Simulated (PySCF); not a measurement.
# Correlation energy of Ti²⁺ (titanium, charge +2)

[Ar] 3d1 4s1, high-spin 3D determinant (an excited configuration). Calculation: PySCF 2.14, in aug-cc-pVTZ; no relativity, point nucleus. Frozen: [Ar]; 2 electrons correlated.

With two correlated electrons CCSD is exact within the correlated space (frozen core and kept virtual orbitals).

| level | correlation energy (mhartree) |
| --- | --- |
| CCSD | -4.25 |

Diagnostics: T1 = 0.0045, D1 = 0.0087, largest double amplitude 0.014.

Cost of the coupled-cluster step: roughly 9 core-seconds, for 2 correlated electrons.
